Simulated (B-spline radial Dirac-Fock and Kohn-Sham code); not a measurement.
Compton profile of Cm⁸⁶⁺

System: curium as Cm⁸⁶⁺, configuration [He] 2s2 2p6.

Input file task.json (cfg lists n, l and occupation; rrms is the nuclear radius in fm):

```json
{"items": [{
  "Z": 96,
  "q": 86,
  "cfg": [[1, 0, 2], [2, 0, 2], [2, 1, 6]],
  "A": 247,
  "rrms": 5.8153,
  "do": ["scatter"],
  "s": [0.0, 0.05, 0.1, 0.15, 0.2, 0.25, 0.3, 0.35, 0.4, 0.45, 0.5, 0.6, 0.7, 0.8, 0.9, 1.0, 1.1, 1.2, 1.4, 1.6, 1.8, 2.0, 2.5, 3.0, 3.5, 4.0, 5.0, 6.0],
  "pz": [0, 0.1, 0.2, 0.3, 0.4, 0.5, 0.6, 0.8, 1.0, 1.2, 1.4, 1.6, 1.8, 2.0, 2.5, 3.0, 4.0, 5.0, 7.0, 10.0, 15.0, 20.0, 30.0, 40.0, 60.0, 100.0],
  "hv_scatter": [1000, 8047.8, 10000, 17479.3, 50000, 100000, 500000, 1000000]
}]}
```

Run with: `python xray_run.py task.json out`

Model: the impulse approximation on Dirac-Fock orbitals of the configuration average with a finite nucleus. Program: a B-spline atomic structure program. pz is in atomic units of momentum; subshell profiles are per electron, for a selection of subshells; open shells are spread over both j values by their weights.

```
 pz   J total  J 1s1/2   J 2p1/2   J 2p3/2
 10    0.1305  0.00676    0.0116    0.0139
 15    0.1164  0.00656    0.0112    0.0131
 20   0.09921  0.00630    0.0104    0.0117
 30   0.06521  0.00563   0.00797   0.00788
 40   0.04041  0.00486   0.00532   0.00447
 60   0.01669  0.00337   0.00199   0.00119
100  0.004634  0.00143  0.000306  0.000102
```

Q: What is the peak value J(0), and which subshell contributes most to it?

A: J(0) = 0.1429. The 2p3/2 subshell gives the largest part, 40 %.

Mean momentum ⟨p⟩ by subshell (a.u.): 1s1/2 121, 2s1/2 43.8, 2p1/2 56.3, 2p3/2 44.3.

Values without a named source are computed, but for edge energies of neutral atoms, which are taken from tables.
